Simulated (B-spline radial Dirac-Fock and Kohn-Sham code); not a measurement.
# Magnetic form factor of the 6d shell of Db

System: atomic dubnium, [Rn] 5f14 6d4 7s1 (not the ground configuration).

Input file task.json (cfg lists n, l and occupation; rrms is the nuclear radius in fm):

```json
{"items": [{
  "Z": 105,
  "q": 0,
  "cfg": [[1, 0, 2], [2, 0, 2], [2, 1, 6], [3, 0, 2], [3, 1, 6], [3, 2, 10], [4, 0, 2], [4, 1, 6], [4, 2, 10], [4, 3, 14], [5, 0, 2], [5, 1, 6], [5, 2, 10], [5, 3, 14], [6, 0, 2], [6, 1, 6], [6, 2, 4], [7, 0, 1]],
  "A": 268,
  "rrms": 5.9599,
  "do": ["scatter"],
  "s": [0.0, 0.06, 0.07, 0.08, 0.1, 0.11, 0.13, 0.16, 0.19, 0.22, 0.26, 0.31, 0.37, 0.44, 0.52, 0.61, 0.73, 0.86, 1.02, 1.21, 1.43, 1.7, 2.01],
  "pz": [0, 0.1, 0.14, 0.2, 0.28, 0.39, 0.55, 0.78, 1.1, 1.5, 2.2, 3.1, 4.3, 6.1, 8.6, 12.0, 17.0, 24.0, 34.0, 48.0, 67.0],
  "hv_scatter": [2000, 10000, 17479.3, 20000, 30000, 100000, 200000, 1000000]
}]}
```

Launch: `python xray_run.py task.json out`

Method: relativistic Hartree-Fock (Dirac-Fock) wave functions, averaged over the configuration. Computed with an atomic code on a B-spline grid. ⟨j_K⟩ is the integral of the 6d radial density with the spherical Bessel function j_K(4πsr), s = sin θ/λ.

```csv
s (Å⁻¹),⟨j0⟩,⟨j2⟩,⟨j4⟩
0,1.0000,0.0000,0.0000
0.06,0.8068,0.0728,0.0032
0.07,0.7487,0.0928,0.0054
0.08,0.6878,0.1126,0.0084
0.1,0.5641,0.1489,0.0168
0.11,0.5038,0.1643,0.0220
0.13,0.3912,0.1884,0.0339
0.16,0.2489,0.2068,0.0533
0.19,0.1418,0.2066,0.0714
0.22,0.0669,0.1931,0.0860
0.26,0.0068,0.1634,0.0983
0.31,-0.0251,0.1201,0.1026
0.37,-0.0290,0.0728,0.0955
0.44,-0.0157,0.0326,0.0779
0.52,0.0011,0.0066,0.0545
0.61,0.0120,-0.0043,0.0313
0.73,0.0139,-0.0036,0.0107
0.86,0.0085,0.0022,0.0006
1.02,0.0016,0.0067,-0.0014
1.21,-0.0016,0.0063,0.0015
1.43,-0.0005,0.0029,0.0040
```

Radial moments of the shell: ⟨r²⟩ = 8.332, ⟨r⁴⟩ = 149.3, ⟨r⁶⟩ = 5162 in powers of bohr.
